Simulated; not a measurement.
Basis-set extrapolation for C$_{2}$H$_{5}$BO$_{2}$ (`C=COBO`) (PBE0-D4/def2-TZVP geometry, frozen core). Multiplicity 1, RHF reference.

```
                      def2-TZVPP   def2-QZVPP
                 HF  -253.237324  -253.249500
    MP2 correlation    -0.891641    -0.957403
CCSD(T) correlation    -0.956232      not run
```

Energies in hartree. Use E(X) = E(∞) + A·exp(−7.88·√X) for Hartree–Fock and E(X) = E(∞) + B·X^(−2.97) for correlation, with X = 3 and 4, and add CCSD(T) minus MP2 of the smaller set to the MP2 limit.

**Question.** What is the CCSD(T) energy at the basis-set limit?

**Answer.** HF limit: -253.249500 + (-0.012176) × 0.13774 = -253.25118. MP2 limit: -0.957403 + (-0.065762) × 0.74074 = -1.00612. Higher-order term: -0.956232 − (-0.891641) = -0.06459. Total: -254.32189 hartree, 80.5 kcal/mol below CCSD(T)/def2-TZVPP.

Wall times of runs on this molecule (10 atoms): PBE0-D4/def2-TZVPP single point, 3.2 s; CCSD(T)/def2-TZVPP single point, 2.7 min. They ran on 2 threads of Arm Neoverse V2. The hosts were shared, and the program was a development build.
